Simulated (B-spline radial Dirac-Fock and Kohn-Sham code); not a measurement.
**Core and valence levels of Re⁵⁺**

System: the Re⁵⁺ ion, configuration [Xe] 4f14 5d2, inside a Watson sphere of charge -5 and radius 2.7 Å (a model of the Madelung potential; inside it an electron's potential energy is raised by 26.7 eV); nuclear rms radius 5.3698 fm (A = 187).

The computed values come from a B-spline atomic structure program: multi-electron Dirac-Fock with separately optimised hole states, Breit and Lamb-shift corrections added in first order. Electron correlation is not included. Energies are counted from the vacuum level.

All terms are in eV, carry their sign (relaxation lowers the binding energy) and add up to the binding energy; ⟨r⟩ is the mean radius of the orbital in the initial state.

```csv
subshell,−ε (Koopmans),relaxation,Gaunt,retardation,QED,binding energy,⟨r⟩ (bohr)
K (1s),72173.3,-86.90,-263.71,24.14,-125.71,71721.1,0.018
L1 (2s),12680.5,-51.21,-28.94,2.05,-18.48,12583.9,0.076
L2 (2p1/2),12108.3,-55.75,-49.82,5.31,-0.04,12008.0,0.063
L3 (2p3/2),10665.7,-52.54,-34.08,7.27,-1.83,10584.5,0.071
M1 (3s),3025.2,-28.08,-5.19,0.32,-4.27,2988.0,0.196
M2 (3p1/2),2771.1,-29.12,-9.22,0.86,-0.11,2733.5,0.187
M3 (3p3/2),2453.1,-27.41,-5.99,1.36,-0.46,2420.6,0.202
M4 (3d3/2),2032.1,-30.17,-3.94,0.35,0.33,1998.6,0.177
M5 (3d5/2),1963.7,-29.56,-2.65,0.38,0.14,1932.1,0.181
N1 (4s),692.0,-10.47,-1.05,0.07,-1.03,679.5,0.441
N2 (4p1/2),584.9,-10.31,-1.90,0.18,-0.01,572.8,0.446
N3 (4p3/2),509.9,-9.20,-1.12,0.29,-0.09,499.8,0.477
N4 (4d3/2),333.8,-8.88,-0.51,0.04,0.08,324.6,0.494
N5 (4d5/2),319.7,-8.52,-0.25,0.05,0.04,311.1,0.505
N6 (4f5/2),96.25,-7.55,0.15,-0.04,0.05,88.86,0.565
N7 (4f7/2),93.57,-7.35,0.25,-0.04,0.04,86.47,0.573
O1 (5s),133.9,-1.50,-0.16,0.01,-0.18,132.0,1.036
O2 (5p1/2),97.63,-1.32,-0.26,0.02,0.00,96.08,1.119
O3 (5p3/2),85.47,-1.07,-0.14,0.04,-0.01,84.30,1.202
"O4,5 (5d)",39.55,-0.48,0.00,0.00,0.01,39.07,1.547
```

For the deepest level, K (1s), the Breit terms make up -0.334 % of the binding energy, QED -0.175 % and orbital relaxation -0.121 %.

Spin-orbit splittings: 2p 1423.4 eV, 3p 312.9 eV, 3d 66.58 eV, 4p 73.04 eV, 4d 13.48 eV, 4f 2.40 eV, 5p 11.78 eV.
